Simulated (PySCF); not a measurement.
PySCF input for In(H)3(PH3) (H₆InP), SMILES P.[InH3] (of its parts, which are bonded in the computed structure), neutral, multiplicity 1, TDA-PBE0/def2-SVPD. Coordinates come from a B3LYP-D3(BJ)/def2-TZVP optimisation. The def2 effective core potentials stand for the cores of In; spin–orbit coupling is left out.

```python
import numpy as np
from pyscf import gto, scf, dft, tdscf

mol = gto.M(
    atom='''
    In    0.00000000   -0.00000000    0.75371771
    H     1.49807020    0.86491123    0.90244371
    H    -1.49807020    0.86491124    0.90244372
    H    -0.00000001   -1.72982247    0.90244371
    P     0.00000000    0.00000000   -2.08554020
    H     1.05989043   -0.61192804   -2.78546533
    H     0.00000000    1.22385605   -2.78546534
    H    -1.05989044   -0.61192803   -2.78546533
    ''',
    basis='def2-SVPD',
    ecp={'In': 'def2-svp'},
    charge=0,
    spin=0,
    symmetry=True,
    max_memory=1600,
    verbose=4,
)
mf = dft.RKS(mol, xc='pbe0').density_fit(auxbasis='def2-universal-jkfit')
mf.grids.level = 3
mf.conv_tol = 1e-9
mf.max_cycle = 100
mf.kernel()
mf.grids = dft.Grids(mol).set(level=1).build(with_non0tab=True)  # coarser grid for the response kernel
td = tdscf.TDA(mf)
td.singlet = True
td.nstates = 10
td.conv_tol = 1e-4
td.kernel(x0=td.get_init_guess(mf, 15))
td.analyze()
tt = tdscf.TDA(mf)
tt.singlet = False
tt.nstates = 4
tt.conv_tol = 1e-4
tt.kernel(x0=tt.get_init_guess(mf, 9))
tt.analyze(verbose=3)
```

Program output:

```
PySCF version 2.14.0

[INPUT] verbose = 4
[INPUT] num. atoms = 8
[INPUT] num. electrons = 42
[INPUT] charge = 0
[INPUT] spin (= nelec alpha-beta = 2S) = 0
[INPUT] symmetry True subgroup None
[INPUT] Mole.unit = angstrom
[INPUT] Symbol           X                Y                Z      unit          X                Y                Z       unit  Magmom
[INPUT]  1 In     0.000000000000   0.000000000000   0.753717710000 AA    0.000000000000   0.000000000000   1.424320047134 Bohr   0.0
[INPUT]  2 H      1.498070200000   0.864911230000   0.902443710000 AA    2.830942393372   1.634445346761   1.705371454736 Bohr   0.0
[INPUT]  3 H     -1.498070200000   0.864911240000   0.902443720000 AA   -2.830942393372   1.634445365658   1.705371473634 Bohr   0.0
[INPUT]  4 H     -0.000000010000  -1.729822470000   0.902443710000 AA   -0.000000018897  -3.268890712419   1.705371454736 Bohr   0.0
[INPUT]  5 P      0.000000000000   0.000000000000  -2.085540200000 AA    0.000000000000   0.000000000000  -3.941099799771 Bohr   0.0
[INPUT]  6 H      1.059890430000  -0.611928040000  -2.785465330000 AA    2.002902634747  -1.156376403542  -5.263766603171 Bohr   0.0
[INPUT]  7 H      0.000000000000   1.223856050000  -2.785465340000 AA    0.000000000000   2.312752750392  -5.263766622069 Bohr   0.0
[INPUT]  8 H     -1.059890440000  -0.611928030000  -2.785465330000 AA   -2.002902653645  -1.156376384645  -5.263766603171 Bohr   0.0

nuclear repulsion = 113.010111692391
point group symmetry = C3v, use subgroup Cs
symmetry origin: [-5.39921745e-10 -5.39921749e-10 -1.88972586e-09]
symmetry axis x: [ 1.76027588e-09  1.00000000e+00 -4.65093607e-10]
symmetry axis y: [3.43513053e-11 4.65093606e-10 1.00000000e+00]
symmetry axis z: [ 1.00000000e+00 -1.76027588e-09 -3.43513044e-11]
num. orbitals of irrep A' = 67
num. orbitals of irrep A" = 37
number of shells = 46
number of NR pGTOs = 169
number of NR cGTOs = 104
basis = def2-SVPD
ecp = {'In': 'def2-svp'}


******** <class 'pyscf.df.df_jk.DFSymAdaptedRKS'> ********
method = DFSymAdaptedRKS
initial guess = minao
damping factor = 0
level_shift factor = 0
DIIS = <class 'pyscf.scf.diis.CDIIS'>
diis_start_cycle = 1
diis_space = 8
diis_damp = 0
SCF conv_tol = 1e-09
SCF conv_tol_grad = None
SCF max_cycles = 100
direct_scf = False
XC library pyscf.dft.libxc version 7.1.2
    S. Lehtola, C. Steigemann, M. J. T. Oliveira, and M. A. L. Marques,  SoftwareX 7, 1–5 (2018)
XC functionals = pbe0
    C. Adamo and V. Barone,  J. Chem. Phys. 110, 6158 (1999)
    M. Ernzerhof and G. E. Scuseria,  J. Chem. Phys. 110, 5029 (1999)
radial grids:
    Treutler-Ahlrichs [JCP 102, 346 (1995); DOI:10.1063/1.469408] (M4) radial grids

becke partition: Becke, JCP 88, 2547 (1988); DOI:10.1063/1.454033
pruning grids: <function nwchem_prune>
grids dens level: 3
symmetrized grids: True
atomic radii adjust function: <function treutler_atomic_radii_adjust>
small_rho_cutoff = 0
Freeze 0 electrons in irreps []
    42 free electrons in irreps A' A"
Set gradient conv threshold to 3.16228e-05
Initial guess from minao.
tot grids = 99904
******** <class 'pyscf.df.df.DF'> ********
auxbasis = def2-universal-jkfit
init E= -513.076678342485
HOMO (A') = -0.632049554614423  LUMO (A') = -0.472081194667281  gap/eV = 4.35296
cycle= 1 E= -533.602475397689  delta_E= -20.5  |g|= 2.07  |ddm|= 12.7
HOMO (A') = 0.0113782887544019  LUMO (A") = 0.0113783126594065  gap/eV = 0.00000

WARN: A' HOMO 0.0113782887544019 > system LUMO 0.0113783126594065


WARN: A" LUMO 0.0113783126594065 < system HOMO 0.0113782887544019

cycle= 2 E= -503.104805418241  delta_E= 30.5  |g|=   11  |ddm|=   29
HOMO (A') = -0.227922895767936  LUMO (A') = -0.00120340553743031  gap/eV = 6.16935
cycle= 3 E= -534.71465673733  delta_E= -31.6  |g|= 0.595  |ddm|= 28.3
HOMO (A") = -0.25189458414224  LUMO (A") = -0.0236387663313433  gap/eV = 6.21116
cycle= 4 E= -534.790158729556  delta_E= -0.0755  |g|= 0.0876  |ddm|= 0.814
HOMO (A') = -0.280405582901039  LUMO (A') = -0.0175349076358046  gap/eV = 7.15308
cycle= 5 E= -534.793520236806  delta_E= -0.00336  |g|= 0.0421  |ddm|= 0.277
HOMO (A") = -0.280988845163722  LUMO (A') = -0.0195010566862437  gap/eV = 7.11545
cycle= 6 E= -534.794149258164  delta_E= -0.000629  |g|= 0.00756  |ddm|= 0.0958
HOMO (A") = -0.278557965419551  LUMO (A') = -0.0184500542682259  gap/eV = 7.07790
cycle= 7 E= -534.79417253674  delta_E= -2.33e-05  |g|= 0.000952  |ddm|= 0.0157
HOMO (A') = -0.278463279760695  LUMO (A') = -0.0184077151742641  gap/eV = 7.07647
cycle= 8 E= -534.794172859367  delta_E= -3.23e-07  |g|= 0.000186  |ddm|= 0.00227
HOMO (A") = -0.278452483848338  LUMO (A') = -0.0184060817398824  gap/eV = 7.07622
cycle= 9 E= -534.794172874964  delta_E= -1.56e-08  |g|= 4.1e-05  |ddm|= 0.000476
HOMO (A') = -0.27845660651627  LUMO (A') = -0.0184062899113063  gap/eV = 7.07633
cycle= 10 E= -534.79417287565  delta_E= -6.86e-10  |g|= 4.4e-06  |ddm|= 8.61e-05
HOMO (A") = -0.278455824929313  LUMO (A') = -0.0184058604799117  gap/eV = 7.07632
Extra cycle  E= -534.794172875656  delta_E= -5.68e-12  |g|= 2.68e-06  |ddm|= 1.23e-05
converged SCF energy = -534.794172875656
tot grids = 29336


******** <class 'pyscf.tdscf.rks.TDA'> for <class 'pyscf.df.df_jk.DFSymAdaptedRKS'> ********
nstates = 10 singlet
deg_eia_thresh = 1.000e-03
wfnsym = None
conv_tol = 0.0001
eigh lindep = 1e-12
eigh level_shift = 0
eigh max_cycle = 100


Excitation energies (eV)
[5.87413833 5.87422031 6.49705874 6.49716398 6.50498662 6.62472522
 6.76943745 6.76957255 7.41789334 7.49627671]

** Singlet excitation energies and oscillator strengths **
Excited State   1:   A"      5.87414 eV    211.07 nm  f=0.0000
      21 -> 22        0.69573
Excited State   2:   A'      5.87422 eV    211.06 nm  f=0.0000
      20 -> 22        0.69572
Excited State   3:   A"      6.49706 eV    190.83 nm  f=0.0016
      20 -> 23       -0.48123
      21 -> 24       -0.48098
      21 -> 25        0.17224
Excited State   4:   A'      6.49716 eV    190.83 nm  f=0.0016
      20 -> 24       -0.48078
      20 -> 25       -0.17200
      21 -> 23        0.48151
Excited State   5:   A"      6.50499 eV    190.60 nm  f=0.0000
      20 -> 23        0.49824
      21 -> 24       -0.49848
Excited State   6:   A'      6.62473 eV    187.15 nm  f=0.0256
      19 -> 22       -0.24527
      20 -> 24       -0.46563
      21 -> 23       -0.46484
Excited State   7:   A"      6.76944 eV    183.15 nm  f=0.1227
      20 -> 23       -0.11542
      21 -> 24       -0.11542
      21 -> 25       -0.67595
Excited State   8:   A'      6.76957 eV    183.15 nm  f=0.1227
      20 -> 24       -0.11518
      20 -> 25        0.67600
      21 -> 23        0.11532
Excited State   9:   A'      7.41789 eV    167.14 nm  f=0.6164
      19 -> 22        0.60025
      19 -> 25       -0.25796
      19 -> 26        0.11248
      20 -> 24       -0.14449
      21 -> 23       -0.14448
Excited State  10:   A'      7.49628 eV    165.39 nm  f=0.0006
      19 -> 24        0.64682
      20 -> 26        0.21836

** Transition electric dipole moments (AU) **
state          X           Y           Z        Dip. S.      Osc.
  1         0.0063      0.0000      0.0000      0.0000      0.0000
  2         0.0000      0.0061     -0.0001      0.0000      0.0000
  3        -0.1016     -0.0000      0.0000      0.0103      0.0016
  4        -0.0000      0.1014     -0.0004      0.0103      0.0016
  5         0.0000     -0.0000      0.0000      0.0000      0.0000
  6        -0.0000     -0.0000      0.3971      0.1577      0.0256
  7         0.8600     -0.0000     -0.0000      0.7396      0.1227
  8        -0.0000     -0.8601      0.0001      0.7397      0.1227
  9         0.0000      0.0000      1.8417      3.3917      0.6164
 10         0.0000      0.0594      0.0004      0.0035      0.0006

WARN: ECP detected. Skipping calculation of transition velocity and magnetic dipole moments, which have not yet been implemented.



******** <class 'pyscf.tdscf.rks.TDA'> for <class 'pyscf.df.df_jk.DFSymAdaptedRKS'> ********
nstates = 4 triplet
deg_eia_thresh = 1.000e-03
wfnsym = None
conv_tol = 0.0001
eigh lindep = 1e-12
eigh level_shift = 0
eigh max_cycle = 100


Excitation energies (eV)
[5.47648066 5.47653593 6.03880091 6.03888112]

** Triplet excitation energies and oscillator strengths **
Excited State   1:   A"      5.47648 eV    226.39 nm  f=0.0000
Excited State   2:   A'      5.47654 eV    226.39 nm  f=0.0000
Excited State   3:   A"      6.03880 eV    205.31 nm  f=0.0000
Excited State   4:   A'      6.03888 eV    205.31 nm  f=0.0000
```

The calculation finished and met its thresholds.

Cost: about 28 core-seconds (a rough figure).
